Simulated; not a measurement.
## Redistribution: C3H5F3O + CH3FO → C2H2F4O + C2H6O

Species: C3H5F3O `CC(F)OC(F)F`, singlet; CH3FO `OCF`, singlet; C2H2F4O `FC(F)OC(F)F`, singlet; C2H6O (ethanol) `CCO`, singlet. The partners trade CH3 for F; both sit on C, so the bond types are kept.

Shapes, held fixed at every level: PBE0-D4/def2-TZVP. Flexible molecules stand in one conformer, not always the lowest. Programs: an electronic-structure code. Electronic energies: no zero-point or thermal term.

```json
{"level": "PBE-D4/def2-TZVPP", "kind": "GGA", "ΔE (kJ/mol)": "+16.5", "less CCSD(T)/CBS estimate": "-3.4"}
{"level": "r2SCAN-D4/def2-TZVPP", "kind": "meta-GGA", "ΔE (kJ/mol)": "+16.6", "less CCSD(T)/CBS estimate": "-3.3"}
{"level": "PBE0-D4/def2-TZVPP", "kind": "global hybrid", "ΔE (kJ/mol)": "+14.7", "less CCSD(T)/CBS estimate": "-5.2"}
{"level": "B2PLYP/def2-TZVPP", "kind": "double hybrid", "ΔE (kJ/mol)": "+18.7", "less CCSD(T)/CBS estimate": "-1.2"}
{"level": "MP2/def2-TZVPP", "kind": "perturbation theory", "ΔE (kJ/mol)": "+16.6", "less CCSD(T)/CBS estimate": "-3.3"}
{"level": "CCSD/def2-TZVPP", "kind": "coupled cluster or CI", "ΔE (kJ/mol)": "+16.6", "less CCSD(T)/CBS estimate": "-3.3"}
{"level": "CCSD(T)/CBS estimate", "kind": "coupled cluster or CI", "ΔE (kJ/mol)": "+19.9", "less CCSD(T)/CBS estimate": "0.0"}
```

The highest level, CCSD(T)/CBS estimate, gives ΔE = +19.9 kJ/mol; the levels span +14.7 to +19.9. The column of differences is taken from that level and isn't an error. No measured value is set beside it here. The CBS estimate extrapolates MP2 from def2-TZVPP and def2-QZVPP and adds CCSD(T) − MP2 in the triple-zeta set, cores frozen.

Cost: 23 of the runs behind this (inputs of 6 to 12 atoms) took 0.85 s to 5.4 min of wall time each (median 2.7 s), on 2 to 4 threads of AMD EPYC 7R13 or Arm Neoverse V1 (where recorded), plus one NVIDIA H100 GPU for 5 of the runs. Some hosts and some GPUs were shared, and the program was a development build.
